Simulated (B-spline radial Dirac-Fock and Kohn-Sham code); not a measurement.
**Core and valence levels of Pu⁴²⁺**

System: the Pu⁴²⁺ ion, [Kr] 4d10 4f6; nuclear rms radius 5.8948 fm (A = 244).

Calculated with a B-spline atomic structure program, using Dirac-Fock ΔSCF + Breit + QED. The model has no electron correlation. Energies are counted from the vacuum level.

All terms are in eV, carry their sign (relaxation lowers the binding energy) and add up to the binding energy; ⟨r⟩ is the mean radius of the orbital in the initial state.

| subshell | −ε (Koopmans) | relaxation | Breit | self-energy | vacuum polarisation | binding energy | ⟨r⟩ (bohr) |
| --- | --- | --- | --- | --- | --- | --- | --- |
| K | 124417.7 | -80.84 | -517.59 | -372.78 | 96.00 | 123542.5 | 0.013 |
| L1 | 25014.3 | -38.93 | -65.86 | -61.90 | 15.41 | 24863.0 | 0.055 |
| L2 | 24175.5 | -44.75 | -108.52 | -6.13 | 1.97 | 24018.1 | 0.044 |
| L3 | 19908.1 | -38.44 | -57.49 | -5.78 | -0.44 | 19806.0 | 0.055 |
| M1 | 7696.1 | -14.52 | -13.91 | -14.72 | 3.66 | 7656.7 | 0.142 |
| M2 | 7317.1 | -15.89 | -22.87 | -1.88 | 0.52 | 7277.0 | 0.133 |
| M3 | 6308.5 | -13.23 | -11.63 | -1.61 | -0.13 | 6281.9 | 0.151 |
| M4 | 5718.5 | -16.21 | -10.29 | 0.85 | -0.15 | 5692.7 | 0.130 |
| M5 | 5517.6 | -15.29 | -7.03 | 0.34 | -0.14 | 5495.4 | 0.136 |
| N1 | 3148.3 | -2.84 | -4.04 | -4.34 | 1.08 | 3138.2 | 0.298 |
| N2 | 2974.4 | -3.02 | -6.46 | -0.54 | 0.16 | 2964.5 | 0.295 |
| N3 | 2677.4 | -2.32 | -3.15 | -0.48 | -0.04 | 2671.4 | 0.325 |
| N4 | 2401.5 | -2.63 | -2.59 | 0.23 | -0.04 | 2396.4 | 0.315 |
| N5 | 2344.2 | -2.39 | -1.68 | 0.08 | -0.04 | 2340.2 | 0.324 |
| N6,7 | 2005.7 | -2.96 | -0.48 | 0.18 | -0.03 | 2002.4 | 0.302 |

For the deepest level, K (1s), the Breit terms make up -0.419 % of the binding energy, QED -0.224 % and orbital relaxation -0.065 %.

Spin-orbit splittings: 2p 4212.1 eV, 3p 995.2 eV, 3d 197.2 eV, 4p 293.1 eV, 4d 56.22 eV.

Going to the tabulated ground configuration of the next ion removes an electron from N6,7 (4f), computed at 2002.4 eV. NIST lists 1990 ± 100 eV as the ionisation energy of this species (theoretical), -12.43 eV from the computed value, within the stated uncertainty.
